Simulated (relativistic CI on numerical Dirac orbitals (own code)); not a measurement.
Method of calculation: Dirac-Coulomb-Breit CI, separate exchange-only KLI orbitals for each configuration, model QED, unscaled Slater integrals (own radial code, finite nucleus).

Configurations in the expansion (outside the closed core [Ne]): 3s²3p⁶3d, 3s²3p⁵3d², 3s3p⁶3d², 3s²3p⁶4s, 3s²3p⁶4p, 3s²3p⁶4d, 3s²3p⁵3d4s, 3s²3p⁶4f, 3s²3p⁵3d4p, 3s²3p⁵3d4d, 3s²3p⁵3d4f, 3s3p⁶3d4s, 3s²3p⁶5s, 3s3p⁶3d4p, 3p⁶3d²4p, 3s²3p⁶5p, 3s²3p⁶5d, 3s²3p⁶5f, 3s3p⁶3d4d, 3s²3p⁶5g, 3s3p⁶3d4f, 3p⁶3d³, 3p⁵3d⁴, 3p⁵3d³4s, 3p⁶3d²4s, 3p⁵3d²4s², 3p⁶3d²4d, 3p⁵3d³4d, 3p⁵3d²4s4d. Double excitations out of closed p, d and f shells are left out; levels of such configurations are missing from the list, as are those of other unlisted configurations, and high levels can miss mixing partners. These lack a partner that the ground configuration has and come out too high: 3s²3p⁵3d4p, 3s²3p⁵3d4f.

At this charge energies of transitions that change n are usually good to better than 1 %, and those within a shell (Δn = 0) to a few per cent.

Outline of the computed level scheme of Bk LXXIX. Lowest level of each configuration: 3s²3p⁶3d ²D3/2 at 0.00 eV; 3s²3p⁵3d² ⁴D°3/2 at 364.01 eV; 3s3p⁶3d² ⁴F3/2 at 2034.98 eV.

Some strong electric-dipole decays among the lowest 45 levels: 3s²3p⁵3d² ²D°3/2 → 3s²3p⁶3d ²D3/2 (5.5e+13 s⁻¹); 3s3p⁶3d² ⁴P1/2 → 3s²3p⁵3d² ²P°3/2 (5.2e+13 s⁻¹); 3s3p⁶3d² ⁴F5/2 → 3s²3p⁵3d² ²G°7/2 (3.8e+13 s⁻¹); 3s²3p⁵3d² ²P°3/2 → 3s²3p⁶3d ²D5/2 (3.6e+13 s⁻¹); 3s²3p⁵3d² ²D°5/2 → 3s²3p⁶3d ²D5/2 (3.5e+13 s⁻¹); 3s²3p⁵3d² ²F°7/2 → 3s²3p⁶3d ²D5/2 (3.3e+13 s⁻¹); 3s²3p⁵3d² ²P°1/2 → 3s²3p⁶3d ²D3/2 (2.7e+13 s⁻¹); 3s3p⁶3d² ⁴F3/2 → 3s²3p⁵3d² ⁴D°3/2 (2.1e+13 s⁻¹).

LS names give the leading component of a level, which can be under half, so a name can repeat, a term be missing and a line seem to break the LS rules.

The run behind this took 3.3 s (wall time) on one thread of Arm Neoverse V1. The host was shared with other jobs.
